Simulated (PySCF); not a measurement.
Compound: RuCp(CO)2(SnMe3), C10H14O2RuSn (singlet state).
Cartesian coordinates in Å at the PBE0-D3(BJ)/def2-SVP level; atoms count from 1:
```
atom  x, y, z in Å
Ru1    0.688    1.028    0.546
C2    -0.492   -0.027    2.163
C3    -0.779    1.366    2.219
C4     0.434    2.059    2.542
C5     1.466    1.094    2.664
C6     0.900   -0.200    2.420
H7    -1.214   -0.822    1.984
H8    -1.756    1.823    2.075
H9     0.540    3.134    2.678
H10    2.508    1.297    2.906
H11    1.428   -1.150    2.461
C12    2.248    0.733   -0.402
O13    3.235    0.549   -0.966
C14    0.142    2.291   -0.690
O15   -0.215    3.092   -1.435
Sn16  -0.377   -0.714   -1.138
C17    0.274   -0.427   -3.178
C18    0.167   -2.719   -0.529
C19   -2.536   -0.546   -1.101
H20   -0.183   -1.182   -3.834
H21    1.368   -0.515   -3.244
H22   -0.019    0.573   -3.531
H23    1.261   -2.827   -0.533
H24   -0.202   -2.932    0.486
H25   -0.264   -3.459   -1.220
H26   -2.927   -0.736   -0.090
H27   -2.836    0.466   -1.407
H28   -2.987   -1.273   -1.793
```

The closed-shell ground state was solved at several levels (PySCF, density fitting, gas phase). Atoms past krypton carry effective core potentials; spin–orbit coupling is left out.

| level | basis functions | total energy (Eh) | HOMO (eV) | LUMO (eV) | gap (eV) | dipole (D) |
| --- | --- | --- | --- | --- | --- | --- |
| B3LYP/pcSseg-1 (def2-TZVP on Ru, def2-TZVP on Sn) | 364 | -849.3288 | -6.25 | -0.94 | 5.31 | 3.49 |
| PBE0/pcSseg-1 (def2-TZVP on Ru, def2-TZVP on Sn) | 364 | -848.5929 | -6.47 | -0.71 | 5.76 | 3.49 |

Question: Estimate the row for PBE0/def2-SVPD, a basis of 424 functions; the other rows only guide the guess.

Answer: Total energy -848.2497 Eh, HOMO -6.51 eV, LUMO -0.77 eV, gap 5.74 eV, dipole 3.55 D.

Question: Over all these levels, which gives the widest orbital gap and which the narrowest?

Answer: PBE0/pcSseg-1 (def2-TZVP on Ru, def2-TZVP on Sn) (global hybrid, 25 % exact exchange) has the widest, 5.76 eV, and B3LYP/pcSseg-1 (def2-TZVP on Ru, def2-TZVP on Sn) (global hybrid, 20 % exact exchange) the narrowest, 5.31 eV. The two share the basis. From the narrowest to the widest the HOMO moves by -0.22 eV and the LUMO by +0.23 eV.

Question: How far do the dipole and the HOMO energy spread over the levels?

Answer: The dipole runs from 3.49 to 3.55 D (mean 3.51 D) and the HOMO from -6.51 to -6.25 eV.

Run times: 3 timed runs behind this (inputs of 28 atoms) took 2 to 4.2 min of wall time each, on 2 threads of Intel Xeon Platinum 8375C. Among them: TDDFT PBE0/def2-SVPD, 4.2 min. The hosts were shared with other jobs, which can slow a run.
